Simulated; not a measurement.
Reactions of C2H8BNO (`CB(O)CN`).

Computed with an electronic-structure code on PBE0-D4/def2-TZVP structures; ΔE is electronic, products minus reactants. CCSD(T)/CBS is the MP2 limit (def2-TZVPP, def2-QZVPP) plus CCSD(T) − MP2 in def2-TZVPP, frozen cores. This one scheme is used for every species. DFT in def2-TZVPP. B3LYP here is the variant with VWN-RPA as its local correlation; programs differ in this. def2 core potentials past Kr. For Ta outer-core shells are correlated without core-valence functions, which leaves a few kJ/mol of doubt a bond. One conformer a species, not always the lowest.

```tsv
reaction	CCSD(T)/CBS(def2) (kJ/mol)
`CB(O)CN` + NH₃ → `CB(N)O` + CH₃NH₂	-109
`CB(O)CN` + NH₃ → `NCB(N)O` + CH₄	-121
`CB(O)CN` + HCl → `NCB(O)Cl` + CH₄	?
`CB(O)CN` + H₂ → `NCBO` + CH₄	-36
`CB(O)CN` + H₂ → `CBO` + CH₃NH₂	-23
`CB(O)CN` + CH₄ → `CB(C)CN` + H₂O	?
`CB(O)CN` + H₂ → `CB(C)O` + NH₃	-113
`CB(O)CN` + `[CH3][Ta](=[O])([OH])[OH]` → `CB(C)CN` + `[O]=[Ta]([OH])([OH])[OH]`	30
`CB(O)CN` + H₂S → `NCS` + `CBO`	?
`CB(O)CN` + CH₃OH → `COB(C)O` + CH₃NH₂	-139
```

Task: Fill in the missing values. (Estimate.)

Result: Computed: `CB(O)CN` + HCl → `NCB(O)Cl` + CH₄: -91.3 kJ/mol; `CB(O)CN` + CH₄ → `CB(C)CN` + H₂O: +133.8 kJ/mol; `CB(O)CN` + H₂S → `NCS` + `CBO`: +45.7 kJ/mol.

Largest T1 diagnostic: 0.020, for `[CH3][Ta](=[O])([OH])[OH]`.

Wall times of runs on species here (2 to 15 atoms): PBE0-D4/def2-TZVPP single point (20 runs), 0.05 to 3.5 s each; PBE0-D4/def2-TZVP vibrational analysis (17 runs), 0.15 s to 3.3 min each. They ran on 2 to 4 threads of various AMD EPYC and Arm Neoverse processors (where recorded). Some hosts were shared, so the times are rough. The program was a development build.
